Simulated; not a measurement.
Two isomers of C2H6SSi: A = `C[SiH]1CS1`, B = `C=C([SiH3])S`.

Computed with an electronic-structure code on PBE0-D4/def2-TZVP structures; ΔE is electronic, products minus reactants. CCSD(T)/CBS is the MP2 limit (def2-TZVPP, def2-QZVPP) plus CCSD(T) − MP2 in def2-TZVPP, frozen cores. Functionals use def2-TZVPP. Each species was taken in one conformer, which may not be the lowest.

A:

Z-matrix (Å, degrees):
```
C
Si 1 1.856
H 1 1.092 2 110.6
H 1 1.091 2 110.1 3 119.9
H 1 1.093 2 110.6 3 -119.6
C 2 1.839 1 120.9 3 -150.2
S 2 2.090 1 120.2 3 -83.7
H 2 1.481 1 113.5 3 62.0
H 6 1.086 2 120.0 1 3.0
H 6 1.086 2 120.5 1 -147.5
```

B:

```xyz
10

C    -0.727    1.126   -0.495
C     0.192    0.345    0.075
Si   -0.042   -1.515    0.109
S     1.665    0.918    0.830
H    -1.616    0.697   -0.943
H    -0.632    2.208   -0.537
H    -0.067   -2.006    1.511
H     1.075   -2.188   -0.603
H    -1.331   -1.820   -0.562
H     1.483    2.234    0.616
```

(1) Which is lower in electronic energy at CCSD(T)/CBS, and by how much? (An estimate is asked.)

(2) Give E(B) − E(A) in kcal/mol with PBE-D4, BLYP-D4, r2SCAN-D4, CCSD/def2-TZVPP, CCSD(T)/def2-TZVPP, LDA (SPW92), MP2/def2-TZVPP. (Estimate.)

(3) Does the order hold for the free energy at 298.15 K (harmonic terms from PBE0-D4)? (An estimate is asked.)

Largest T1 diagnostic: 0.012.

Answers

(1) The program gave: A, by 29.7 kcal/mol.

(2) The program gave: PBE-D4 31.1, BLYP-D4 24.4, r2SCAN-D4 32.1, CCSD/def2-TZVPP 28.4, CCSD(T)/def2-TZVPP 28.5, LDA (SPW92) 33.1, MP2/def2-TZVPP 31.7. None reverses the order clearly.

(3) Computed: Yes: G(B) − G(A) = +24.6 kcal/mol, for one conformer each.

Leaving LDA and LC-ωPBE aside and taking each functional with its dispersion term where it has one, the values, not all of them listed here, spread over 9.4 kcal/mol, from BLYP-D4 to PBE-QIDH. LDA lies +1.7 kcal/mol from PBE without D4. From PBE to PBE0 (25 % exact exchange), in def2-TZVPP and without D4, E(B) − E(A) moves by +1.9 kcal/mol.

Wall-clock times of runs on species here (10 atoms): BLYP-D4/def2-TZVPP single point (2 runs), 3 to 3.1 s each; LC-wPBE/def2-TZVPP single point (2 runs), 3.6 to 4.5 s each; PBE0-D4/def2-TZVPP single point (2 runs), 4.2 to 5.5 s each; PBE0-D4/def2-TZVP relaxation (2 runs), 29 to 38 s each; MP2/def2-QZVPP single point (2 runs), 31 to 37 s each; PBE0-D4/def2-TZVP vibrational analysis (2 runs), 2.9 to 3.3 min each. They ran on 2 threads of Arm Neoverse V1 or Arm Neoverse V2. The hosts were shared, so the times are rough. The program was a development build.
